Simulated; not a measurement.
Reaction (hydrogenolysis of a C–O bond): `OC#[C][GeH3]` + H₂ → `C#[C][GeH3]` + H₂O

Program: an electronic-structure code. Geometries: PBE0-D4/def2-TZVP. ΔE: electronic, gas phase. CBS: MP2 limit from def2 TZ/QZ plus the TZ coupled-cluster correction, frozen cores. This one scheme is used for every species. Functionals use def2-TZVPP. B3LYP here is the variant with VWN-RPA as its local correlation; programs differ in this. For Ge outer-core shells are correlated without core-valence functions, which leaves a few kJ/mol of doubt a bond. Scalar relativity is left out up to krypton. Each species was taken in one conformer, which may not be the lowest.

```tsv
level	ΔE (kcal/mol)	difference from CCSD(T)/CBS
PBE-D4	-21.4	7.0
BLYP-D4	-22.8	5.6
B97M-V	-23.8	4.6
r2SCANh-D4	-23.2	5.2
PBE0	-23.5	4.9
B3LYP	-24.7	3.7
CCSD(T)/def2-SVP	-22.2	6.2
CCSD/def2-TZVPP	-28.1	0.3
MP2/CBS(def2)	-28.3	0.1
CCSD/CBS(def2)	-29.3	-0.9
CCSD(T)/CBS	-28.4	0
```

Q: What do rigid-rotor, harmonic-oscillator terms from PBE0-D4/def2-TZVP frequencies (298.15 K, 1 bar) make of the CCSD(T)/CBS value? (Best estimate.)

A: the program gave: ΔZPE = +4.1 kcal/mol, ΔH = -25.0 kcal/mol, ΔS = -1 J/(mol·K), ΔG = -24.9 kcal/mol. Modes under 50 cm⁻¹ make the entropy rough.

Largest T1 diagnostic among the species: 0.013.

From r2SCAN to r2SCAN0 (25 % exact exchange), in def2-TZVPP and without D4, ΔE moves by −1.2 kcal/mol. Leaving LDA and LC-ωPBE aside and taking each functional with its dispersion term where it has one, the values, not all of them listed here, spread over 4.6 kcal/mol, from B2PLYP to revPBE-D4. LDA lies +2.8 kcal/mol from PBE without D4. In def2-TZVPP, CCSD(T) changes the Hartree–Fock value by +1.1 kcal/mol (the triples alone add +0.9 kcal/mol) and MP2 changes it by +1.2 kcal/mol.

CCSD(T)/CBS has its own doubt, a few kJ/mol and more with outer-core shells, so smaller differences from it don't rank the levels.

Wall-clock times of runs on species here (2 to 8 atoms): BLYP-D4/def2-TZVPP single point (4 runs), 0.1 to 2.4 s each; PBE0-D4/def2-TZVPP single point (4 runs), 0.05 to 3.2 s each; CCSD(T)/def2-SVP single point (4 runs), 0.1 to 6 s each; B97M-V/def2-TZVPP single point (4 runs), 0.15 to 9.5 s each; PBE0-D4/def2-TZVP relaxation (4 runs), 0.15 to 25 s each; PBE0-D4/def2-TZVP vibrational analysis (4 runs), 0.15 s to 2.1 min each. They ran on 2 threads of Arm Neoverse V2 (where recorded). Some hosts were shared with other jobs. The program was a development build.
